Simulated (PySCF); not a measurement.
A side-by-side comparison of computed properties.

First species: C7H6FNSi.
SMILES: `N#C[SiH2]/C=C1C=CC/1=C/F`

Second species: C3H12ClNSi4.
InChI=1S/C3H12ClNSi4/c1-3-8(4)9(5)7(2)6/h1,7-9H,5H2,2,6H3/t7-,8-,9+/m0/s1

Levels: PBE0/pcSseg-1 for dipole moment, HOMO energy, LUMO energy and HOMO–LUMO gap; GFN2-xTB for rotational constant A and rotational constant C. Geometries: GFN2-xTB. Each species is one conformer at its optimised geometry, gas phase, non-relativistic unless stated; the electronic structure was computed with PySCF and density fitting.

Dipoles, sizes and rotational constants follow the conformer. The torsions of the flexible species, by atom-mapped SMILES:
- `[N:1]#[C:2][SiH2:3]/[CH:4]=[C:5]1[CH:6]=[CH:7][C:8]/1=[CH:9]/[F:10]`: C2–Si3–C4–C5 178°
- `[CH:1]#[C:2][Si@@H:3]([Cl:4])[Si@H:5]([NH2:6])[Si@@H:7]([CH3:8])[SiH3:9]`: C2–Si3–Si5–N6 69°, Si3–Si5–Si7–C8 -20°, H–N6–Si5–Si3 -171°, H–N6–Si5–Si3 50°

Values for the first species:

- Dipole moment: 6.12 D
- HOMO energy: -7.25 eV
- LUMO energy: -1.72 eV
- HOMO–LUMO gap: 5.53 eV
- Rotational constant A: 2.133 GHz
- Rotational constant C: 0.504 GHz

Question: Estimate the same properties for the second species, and the change in each.

Answer: 
```tsv
property	first	second	second less first
dipole moment	6.12 D	2.17 D	-3.95 D
HOMO energy	-7.25 eV	-7.40 eV	-0.15 eV
LUMO energy	-1.72 eV	-1.44 eV	+0.28 eV
HOMO–LUMO gap	5.53 eV	5.96 eV	+0.43 eV
rotational constant A	2.133 GHz	0.958 GHz	-1.175 GHz
rotational constant C	0.504 GHz	0.412 GHz	-0.092 GHz
```

On the first: The dipole equals about 20.4 × 10⁻³⁰ C·m (1 D = 3.33564 × 10⁻³⁰ C·m).

On the second: A dipole of 2.17 D is allowed in C1, and pure rotational transitions are dipole-allowed. In atomic units the dipole is 0.85 e·bohr (1 au = 2.5417 D).

Timing: of two timed runs behind this (PBE0/pcSseg-1 NMR shielding; inputs of 16 to 21 atoms), the shorter needed 70 s of wall time and the longer 76 s, on one thread of Arm Neoverse N1 or Arm Neoverse V2. The hosts were shared with other jobs, which can slow a run.
